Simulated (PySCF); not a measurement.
Job file and geometry (Å, from GFN2-xTB) of an NMR shielding run on SMILES C=C[C@@H]1[C@@H](C)P1c1ccoc1, C$_{9}$H$_{11}$OP, GIAO PBE0/pcSseg-1 NMR shielding, non-relativistic, gas phase in PySCF 2.14.0, density-fitted response routines; density fitting, a coarse starting grid and PySCF grid level 2 are the driver's defaults:

```
{"job": {"kind": "nmr", "xc": "PBE0", "basis": "pcSseg-1"}, "charge": 0, "multiplicity": 1}
C     -3.344961    -1.431712     0.658030
C     -2.688699    -0.690956    -0.222445
C     -1.316343    -0.217213    -0.039869
C     -0.870055     1.061800    -0.702862
C     -0.089637     2.080666     0.085804
P     -0.104738    -0.448602    -1.462140
C      1.443456    -0.544376    -0.510066
C      2.651560     0.153875    -0.804784
C      3.573298    -0.299361     0.082033
O      3.038460    -1.230827     0.891000
C      1.757160    -1.381789     0.523423
H     -2.893027    -1.739137     1.586645
H     -4.356381    -1.756251     0.486719
H     -3.164591    -0.397748    -1.150132
H     -0.894966    -0.416979     0.940924
H     -1.619130     1.509052    -1.353271
H      0.458009     2.747553    -0.577869
H      0.621031     1.597871     0.752772
H     -0.773195     2.679880     0.687076
H      2.789894     0.892726    -1.567177
H      4.604204    -0.048213     0.236356
H      1.168239    -2.100873     1.058198
```

Question: What does the program print?

Answer: 
```
coarse grid: 19304 points
cycle   1  E = -765.2450376889  dE =  1.952e+00  |g| = 5.349e-01  |ddm| = 4.534e+00
cycle   2  E = -765.2231614150  dE =  2.188e-02  |g| = 6.338e-01  |ddm| = 9.845e-01
cycle   3  E = -765.3130317641  dE = -8.987e-02  |g| = 8.448e-02  |ddm| = 5.903e-01
cycle   4  E = -765.3144059564  dE = -1.374e-03  |g| = 3.473e-02  |ddm| = 1.298e-01
cycle   5  E = -765.3146464275  dE = -2.405e-04  |g| = 1.267e-02  |ddm| = 3.891e-02
cycle   6  E = -765.3146792600  dE = -3.283e-05  |g| = 5.136e-03  |ddm| = 1.673e-02
cycle   7  E = -765.3146853216  dE = -6.062e-06  |g| = 1.335e-03  |ddm| = 5.870e-03
final grid: 183104 points
cycle   8  E = -765.3924697490  dE = -6.281e-05  |g| = 1.244e-02  |ddm| = 5.212e-02
cycle   9  E = -765.3924363663  dE =  3.338e-05  |g| = 1.782e-02  |ddm| = 2.480e-02
cycle  10  E = -765.3925035213  dE = -6.715e-05  |g| = 2.305e-03  |ddm| = 1.594e-02
cycle  11  E = -765.3925046513  dE = -1.130e-06  |g| = 4.614e-04  |ddm| = 2.264e-03
cycle  12  E = -765.3925046961  dE = -4.483e-08  |g| = 2.239e-04  |ddm| = 8.523e-04
cycle  13  E = -765.3925047090  dE = -1.290e-08  |g| = 6.036e-05  |ddm| = 3.005e-04
cycle  14  E = -765.3925047098  dE = -7.935e-10  |g| = 2.050e-05  |ddm| = 8.791e-05
converged SCF energy = -765.3925047098

GIAO shielding tensors (ppm)
atom      isotropic    diamagn.    paramagn.     s11        s22        s33       span
  0 C       67.982     253.672    -185.691    -45.171     88.713    160.403    205.573
  1 C       37.019     252.690    -215.671    -84.388     50.915    144.530    228.918
  2 C      142.310     256.073    -113.763    106.429    135.042    185.460     79.030
  3 C      157.305     258.108    -100.803    132.170    152.764    186.981     54.811
  4 C      168.733     246.917     -78.184    155.929    165.116    185.154     29.225
  5 P      534.301     967.549    -433.248    348.127    391.867    862.909    514.782
  6 C       59.968     261.724    -201.756    -15.178     39.941    155.141    170.319
  7 C       64.975     250.890    -185.914    -25.980     66.602    154.304    180.284
  8 C       39.236     254.911    -215.675    -37.917     48.182    107.442    145.360
  9 O       22.961     398.661    -375.700   -132.986    -51.148    253.016    386.002
 10 C       34.599     256.539    -221.939    -50.585     50.972    103.410    153.994
 11 H       26.101      32.465      -6.365     22.233     25.078     30.990      8.757
 12 H       26.357      27.110      -0.753     23.115     25.110     30.846      7.731
 13 H       26.183      30.630      -4.447     23.017     23.884     31.646      8.629
 14 H       29.575      36.884      -7.309     23.560     30.622     34.543     10.982
 15 H       30.474      34.103      -3.629     23.925     28.149     39.347     15.422
 16 H       30.215      30.415      -0.200     25.644     27.210     37.790     12.147
 17 H       31.333      32.306      -0.973     25.747     32.754     35.498      9.751
 18 H       29.881      29.902      -0.021     24.596     27.350     37.697     13.100
 19 H       25.118      31.917      -6.799     22.845     23.840     28.671      5.827
 20 H       24.244      29.065      -4.821     21.169     24.928     26.634      5.465
 21 H       24.208      33.692      -9.484     20.274     23.558     28.791      8.517
```

Size and cost of the density-fitted run: 249 basis functions, 64 s wall time on 1 thread of an Arm Neoverse V1, shared host.
